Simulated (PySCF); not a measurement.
# How the method moves the HOMO and LUMO of `O[SiH2]c1ncon1`

C2H4N2O2Si.
Z-matrix (Å and degrees, PBE0-D3(BJ)/def2-SVP geometry), rows numbered from 1:
```
O 
Si  1  1.6585
C   2  1.8906  1  105.12
N   3  1.3771  2  128.70  1   179.52
C   4  1.2913  3  101.96  2   179.74
O   5  1.3280  4  113.88  3     0.01
N   3  1.3083  2  118.12  1    -0.72
H   1  0.9656  2  113.50  3     0.85
H   2  1.4883  1  111.98  3  -118.10
H   2  1.4879  1  111.80  3   118.26
H   5  1.0900  4  128.90  3  -179.99
```

Basis pcSseg-1 throughout (PySCF), one geometry. Geometry: PBE0-D3(BJ)/def2-SVP, one conformer, isolated molecule.

How do the orbital energies, the gap and the dipole change with the method?

```csv
method,kind,HOMO (eV),LUMO (eV),gap (eV),μ (D),SCF cycles
OPBE,GGA,-7.29,-2.10,5.19,2.06,16
PBE,GGA,-7.30,-2.22,5.08,2.09,16
B97-D,GGA,-7.36,-2.15,5.21,2.08,17
B97-2,global hybrid,-8.59,-1.31,7.28,2.17,15
mPW1PW91,global hybrid,-8.89,-1.27,7.61,2.19,15
BHandHLYP,global hybrid,-10.04,-0.12,9.91,2.27,13
HF,Hartree–Fock,-11.60,2.70,14.30,2.45,12
LC-wPBE,range-separated hybrid,-11.60,1.11,12.71,2.30,14
```

The HOMO spans 4.31 eV, from OPBE down to LC-wPBE, and the gap runs from 5.08 eV (PBE) to 14.30 eV (HF). Over the methods OPBE (0 %), PBE (0 %), B97-D (0 %), B97-2 (21 %), mPW1PW91 (25 %), BHandHLYP (50 %), HF (100 %), a straight line through the gap against the share of exact exchange rises by 0.92 eV for each 10 % (correlation coefficient 1.000). The dipole ranges from 2.06 D (OPBE) to 2.45 D (HF). This basis has no diffuse functions.

Timing: 8 timed runs behind this (inputs of 11 atoms) took 9 to 41 s of wall time each (median 27 s), on one thread of Intel Xeon Platinum 8175M. Among them: HF/pcSseg-1 NMR shielding, 9 s; BHandHLYP/pcSseg-1 NMR shielding, 18 s; mPW1PW91/pcSseg-1 NMR shielding, 19 s; PBE/pcSseg-1 NMR shielding, 35 s; B97-D/pcSseg-1 NMR shielding, 37 s; LC-wPBE/pcSseg-1 NMR shielding, 41 s. This isn't a like-for-like benchmark. The hosts were shared with other jobs.
